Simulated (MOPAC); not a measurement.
MOPAC input (PM3):

```
PM3 FORCE THERMO(298,298) PRECISE LET CHARGE=1 GEO-OK AUX(PRECISION=9) THREADS=1
ClZn

Zn    0.00000000 1    0.00000000 1   -0.73142577 1
Cl   -0.00000000 1   -0.00000000 1    1.30481275 1
```

From the last part of the output:

```
    Cl    2   1.664595   1.665171

          HEAT OF FORMATION =     223.451970 KCALS/MOLE

          ZERO POINT ENERGY       0.501 KCAL/MOL

           NORMAL COORDINATE ANALYSIS (Total motion = 1 Angstrom)

   Root No.       1

                 1 Sig

                 350.6

           1   -0.3516
           2   -0.0000
           3    0.0000
           4    0.6484
           5    0.0000
           6   -0.0000

           MASS-WEIGHTED COORDINATE ANALYSIS (NORMAL COORDINATES)

   Root No.       1

                 1 Sig

                 350.6

           1   -0.5930
           2   -0.0000
           3    0.0000
           4    0.8052
           5    0.0000
           6   -0.0000

          DESCRIPTION OF VIBRATIONS

 VIBRATION          1    1Sig        ATOM PAIR     ENERGY CONTRIBUTION    RADIAL
 FREQUENCY           350.58         Zn1 -- Cl2        +100.0% (100.0%)    100.0%
 TRANSITION DIPOLE   2.4714
 TRAVEL (Ang.)       0.0915
 REDUCED MASS       22.9877
 EFFECTIVE MASS     44.9396
 FORCE CONSTANT      1.6646

      SYMMETRY NUMBER FOR POINT-GROUP C*v =  1

          SYSTEM IS A GROUND STATE

 ClZn

          MOLECULE IS LINEAR

          THERE ARE  1 GENUINE VIBRATIONS IN THIS SYSTEM
          THIS THERMODYNAMICS CALCULATION IS LIMITED TO
          MOLECULES WHICH HAVE NO INTERNAL ROTATIONS

                    CALCULATED THERMODYNAMIC PROPERTIES
                                          *
   TEMP. (K)   PARTITION FUNCTION   H.O.F.    ENTHALPY  HEAT CAPACITY ENTROPY
                                   KCAL/MOL   CAL/MOLE    CAL/K/MOL  CAL/K/MOL

 298.00  VIB.     0.1226D+01                   226.0752     1.5737     1.1628
         ROT.     0.1171D+04                   592.1869     1.9872    16.0281
         INT.     0.1435D+04                   818.2620     3.5609    17.1909
         TRA.     0.9789D+27                  1480.4672     4.9680    39.7405
         TOT.                      223.452    2298.7292     8.5289    56.9314

   *: NOTE: HEATS OF FORMATION ARE RELATIVE TO THE
            ELEMENTS IN THEIR STANDARD STATE AT 298K
              (=  Standard Enthalpy of Formation).

            Hvib:  Zero-point energy is not included.
                   frequencies of less than zero cm-1 are not included.
            Hrot = (3/2)RT
            Htra = (3/2)RT + pV = (5/2)RT

            Heat capacity is Cp, not Cv

          For more information, see: HTTP://OpenMOPAC.net/Manual/thermochemistry.html

           FORCE CONSTANT IN CARTESIAN COORDINATES (Millidynes/A)

    ATOM   CHEMICAL       X               Y               Z
   NUMBER   SYMBOL  FORCE CONSTANT  FORCE CONSTANT  FORCE CONSTANT

      1      Zn        1.664595        0.000687        0.000687
      2      Cl        1.664595        0.000687        0.000687

 **********************
 *                    *
 * JOB ENDED NORMALLY *
 *                    *
 **********************

 == MOPAC DONE ==
```

The dipole moment of an ion depends on the origin.
